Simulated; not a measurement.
Values are calculated unless marked as measured or tabulated.
The oxygen ion O3+, 5 electrons, occupied as [He] 2s2 2p1. Code: a radial shooting solver on a logarithmic mesh with Libxc functionals. Model: scalar-relativistic Kohn-Sham, LDA (Slater exchange, Perdew-Wang correlation), spin-polarised, spherical densities, finite nucleus; open shells are filled with parallel spins first; Fermi nuclear charge, rms radius 2.6991 fm.

Unscreened Slater integrals over Kohn-Sham orbitals (hartree). They are taken over the spin-up orbitals. Empty in this configuration: 3s.

\begin{tabular}{lr}
integral & value \\ \hline
F0(2p,2p) & 1.0032 \\
F2(2p,2p) & 0.47029 \\
F0(2p,2s) & 0.95750 \\
G1(2p,2s) & 0.57569 \\
F0(2p,1s) & 1.3910 \\
G1(2p,1s) & 0.19037 \\
F0(2p,3s) & 0.44538 \\
G1(2p,3s) & 0.043733 \\
F0(2s,2s) & 0.92731 \\
F0(2s,1s) & 1.3036 \\
G0(2s,1s) & 0.11052 \\
F0(2s,3s) & 0.44071 \\
G0(2s,3s) & 0.034324 \\
F0(1s,1s) & 4.7032 \\
F0(1s,3s) & 0.50471 \\
G0(1s,3s) & 0.020150 \\
F0(3s,3s) & 0.33997 \\
\end{tabular}

Derived for the open shells (J is the average intra-shell exchange parameter used in DFT+U). 2p: J = F2/5 = 0.09406 hartree.

Cost: the run behind this needed 0.1 s of wall time on one thread of Arm Neoverse N1. The host was shared with other jobs, which can slow a run.
